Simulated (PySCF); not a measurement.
SMILES CC#[N]->[Au][N]=C=S, C3H3AuN2S: shieldings with and without spin–orbit coupling

Bonds: Au1-N2 1.962 Å, Au1-N8 1.931 Å, N2-C3 1.153 Å, C3-C4 1.445 Å, N8-C9 1.186 Å, C9-S10 1.597 Å. C4 carries H5, H6, H7.

Calculated values (PySCF integrals, density fitting): GIAO shieldings, PBE0/pcSseg-1 (x2c-TZVPall-2c with s functions decontracted on Au), no solvent, Gaussian nuclear model, structure from PBE0-D3(BJ)/def2-SVP.

Equivalent atoms are averaged.

Isotropic shieldings, scalar-relativistic X2C:
```
   atoms  σ (ppm)
     Au1     6797
      N2     48.6
      N8    136.4
      C3     69.6
      C4    182.6
      C9     37.9
H5/H6/H7    29.02
```

(1) What does spin–orbit coupling add to each value?

(2) How much does spin–orbit coupling lower the total energy, and what happens to the HOMO–LUMO gap?

## Answers

(1) 
```json
{"atoms": "Au1", "place against the nearest atom past Zn": "itself", "spin change": "+5435", "σ, full (ppm)": "12232"}
{"atoms": "N2", "place against the nearest atom past Zn": "bonded", "spin change": "+0.1", "σ, full (ppm)": "48.7"}
{"atoms": "N8", "place against the nearest atom past Zn": "bonded", "spin change": "-3.5", "σ, full (ppm)": "132.8"}
{"atoms": "C3", "place against the nearest atom past Zn": "2 bonds away", "spin change": "-1.8", "σ, full (ppm)": "67.7"}
{"atoms": "C4", "place against the nearest atom past Zn": "3 bonds away", "spin change": "-0.1", "σ, full (ppm)": "182.5"}
{"atoms": "C9", "place against the nearest atom past Zn": "2 bonds away", "spin change": "+0.1", "σ, full (ppm)": "38.0"}
{"atoms": "H5/H6/H7", "place against the nearest atom past Zn": "4 bonds away", "spin change": "+0.22", "σ, full (ppm)": "29.24"}
```

Spin change: spin–orbit X2C less spin-free X2C; at a heavy nucleus it also holds the spin-dependent field terms, which shield all compounds of the element alike (a few ppm at F already). Among H and C the largest spin change is at C3 (2 bonds away): deshielded by 1.8 ppm, so its chemical shift rises against a spin-free estimate.

(2) With screened-nuclear spin–orbit coupling the energy falls by 512.4 eV, nearly all of it in the cores of the heavy atoms; the gap goes from 4.53 to 4.42 eV.

Cost: of two timed runs behind this (inputs of 10 atoms), the shorter took 2 min of wall time and the longer 8 min, on one thread of Intel Xeon Platinum 8259CL. The hosts were shared with other jobs, which can slow a run.
